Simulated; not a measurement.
All-electron atom: the neptunium ion Np65+ in [Ar] 3d10.

Calculated with a radial shooting solver on a logarithmic mesh with Libxc functionals: Dirac Kohn-Sham, exchange-only PBE, spin-unpolarised, spherical densities, finite nucleus; Fermi nuclear charge, rms radius 5.7436 fm.

Energy parts (eV):
| part | energy |
|---|---|
| total | -681764.22 |
| kinetic | 856376.17 |
| electron-nucleus | -1630707.00 |
| Hartree | 101397.14 |
| exchange | -8830.53 |

Orbitals (lengths in bohr, moments of r in powers of bohr; r(max) is where P^2 peaks):
orbital  occ.  eigenvalue (eV)      <r^2>    r(max)
1s1/2       2        -122986.2  0.0002541  0.007971
2s1/2       2        -26409.66   0.003716   0.04771
2p1/2       2        -25672.67   0.002548   0.03390
2p3/2       4        -21607.44   0.003698   0.04293
3s1/2       2        -9542.969    0.02315    0.1334
3p1/2       2        -9215.413    0.02065    0.1231
3p3/2       4        -8228.902    0.02607    0.1403
3d3/2       4        -7725.711    0.01931    0.1074
3d5/2       6        -7522.223    0.02072    0.1119

The highest occupied level is 3d5/2 at -7522.2 eV. For comparison, the ionisation energy in NIST's Atomic Spectra Database is 7610 eV (theoretical). In exact Kohn-Sham theory the highest level is minus the ionisation energy; the functional's error, spin-orbit coupling or QED terms that a run lacks, the filling of open shells and the uncertainty of a tabulated value can all part the two. The electron density at the nucleus is 6.685e+06 e/bohr^3.

Run time: the run behind this needed 0.06 s on one thread (processor not recorded).
